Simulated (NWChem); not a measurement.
C5H4O; SMILES C#CC1=CCO1

```xyz
10

C     -0.0482     2.6749     0.0000
C      0.0204     1.4638     0.0000
C      0.1074     0.0508     0.0000
C      1.0593    -0.9071     0.0000
C     -0.0746    -1.8880     0.0000
O     -1.0003    -0.7701     0.0000
H     -0.1096     3.7480     0.0000
H      2.1442    -0.9459     0.0000
H     -0.2093    -2.5038    -0.9040
H     -0.2093    -2.5038     0.9040
```
Atoms are numbered in this order, from 1.

Program: NWChem. All runs use the structure optimised with PBE0/def2-SVP. B3LYP is NWChem's, with the RPA form of VWN correlation.

Predict the results for B3LYP/def2-TZVP. Quantities: highest occupied level (eV); orbital gap (eV); dipole (D).


```yaml
highest occupied level (eV): -6.42
orbital gap (eV): 5.26
dipole (D): 1.34
```
